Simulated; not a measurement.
System: Mg2, charge 0, multiplicity 1. SMILES: [Mg].[Mg]
Geometry from a B3LYP-D3(BJ)/def2-TZVP optimisation:
```xyz
2

Mg     0.0000     0.0000    -1.8306
Mg     0.0000     0.0000     1.8306
```
Charge 0, spin multiplicity 1.

Wanted: vertical electron affinity (to the doublet state of charge -1; a negative value means that the extra electron is unbound and the number depends on the basis; each state is the SCF solution reached for its spin; for the doublet the Hartree-Fock reference is unstable and T1 is 0.039; for the singlet the Hartree-Fock reference is unstable and T1 is 0.015), in eV. Correlated levels leave the core frozen; radicals and triplets are spin-unrestricted; no spin-orbit term is included. No relativistic terms. Anions need diffuse functions: plain sets have none, and the def2-D sets add few, on some elements no p functions. 

| level | program | vertical electron affinity (eV) |
|---|---|---|
| r2SCAN/def2-TZVPD | unnamed code | [?] |
| B3LYP/def2-TZVPD | unnamed code | 0.06 |
| wB97M-V/def2-TZVPD | unnamed code | -0.18 |
| wB97X/def2-TZVPD | unnamed code | 0.02 |
| CCSD/def2-TZVPPD | unnamed code | [?] |
| CCSD/def2-QZVPPD | unnamed code | 0.03 |

### Question
Some entries are withheld; supply them.

### Answer

- r2SCAN/def2-TZVPD, vertical electron affinity (eV): 0.30
- CCSD/def2-TZVPPD, vertical electron affinity (eV): -0.01
